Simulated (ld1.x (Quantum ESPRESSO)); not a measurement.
**Building the RRKJ potential for Sm (Z = 62) (PBE, scalar-relativistic).**

Input for ld1.x (Quantum ESPRESSO) 7.5:

```
&input
   title='Sm', zed=62., rel=1, dft='PBE', iswitch=3,
   config='[Xe] 4f6 5d0 6s1.5 6p0',
   nld=4, rlderiv=3.25, eminld=-5.0, emaxld=5.0, deld=0.02
 /
 &inputp
   pseudotype=2, tm=.false., lloc=1,
   nlcc=.true., new_core_ps=.true.,
   file_pseudopw='Sm.UPF', file_wfcaegen='ae.wfc', file_wfcncgen='nc.wfc', file_beta='beta', file_chi='chi'
 /
4
5S  1  0   2.00   0.00  1.35  1.35  0.0
5D  3  2   0.00   0.00  3.00  3.00  0.0
4F  4  3   6.00   0.00  0.75  0.75  0.0
5P  2  1   6.00   0.00  2.80  2.80  0.0
 &test
   configts(1)='4f6 5s2 5p6 5d0 6s1.5 6p0'
 /
```

Command:

```bash
ld1.x < Sm.in > Sm.out
```

Resulting log (shortened: banner, matrices, multipoles, cross overlaps and the repeated all-electron block are left out):

```
[... start of the log left out ...]
     s(3S/3S) =  1.000000  <r> =   0.2549  <r2> =    0.0742  r(max) =   0.2341
     s(3P/3P) =  1.000000  <r> =   0.2533  <r2> =    0.0743  r(max) =   0.2283
     s(4S/4S) =  1.000000  <r> =   0.5791  <r2> =    0.3785  r(max) =   0.5408
     s(4P/4P) =  1.000000  <r> =   0.6132  <r2> =    0.4277  r(max) =   0.5615
     s(3D/3D) =  1.000000  <r> =   0.2310  <r2> =    0.0627  r(max) =   0.1869
     s(5S/5S) =  1.000000  <r> =   1.4098  <r2> =    2.2372  r(max) =   1.2654
     s(5P/5P) =  1.000000  <r> =   1.6594  <r2> =    3.1329  r(max) =   1.4339
     s(4D/4D) =  1.000000  <r> =   0.6707  <r2> =    0.5221  r(max) =   0.5903
     s(4F/4F) =  1.000000  <r> =   1.0130  <r2> =    1.4356  r(max) =   0.6129
     s(5D/5D) =  1.000000  <r> =   3.0350  <r2> =   11.2580  r(max) =   2.1391
     s(6S/6S) =  1.000000  <r> =   4.0973  <r2> =   18.9510  r(max) =   3.5711
     s(6P/6P) =  1.000000  <r> =   5.4077  <r2> =   33.1061  r(max) =   4.6430

     ------------------------ End of All-electron run ------------------------

     --------------------- Generating NC pseudopotential ---------------------

      Generating local pot.: lloc=1, matching radius rcloc =   2.8000

      Computing core charge for nlcc:

       r > 0.90 : true rho core
      Core charge pseudized with two Bessel functions
      Integrated core pseudo-charge :  26.54
     Message from routine compute phi:
     negative determinant

      ld=  -0.292657 f2ae -2.831063 faenor  0.475237
           0        1260        1259   99.272204250621940

 %%%%%%%%%%%%%%%%%%%%%%%%%%%%%%%%%%%%%%%%%%%%%%%%%%%%%%%%%%%%%%%%%%%%%%%%%%%%%%
     Error in routine compute_chi (1):
     n is too large
 %%%%%%%%%%%%%%%%%%%%%%%%%%%%%%%%%%%%%%%%%%%%%%%%%%%%%%%%%%%%%%%%%%%%%%%%%%%%%%

     stopping ...
```

The run stopped because the Bessel-function wave could not be built (negative determinant in compute_phi), and the routine for χ then failed on it.

The run took about 0.19 s on one core of a shared server CPU.
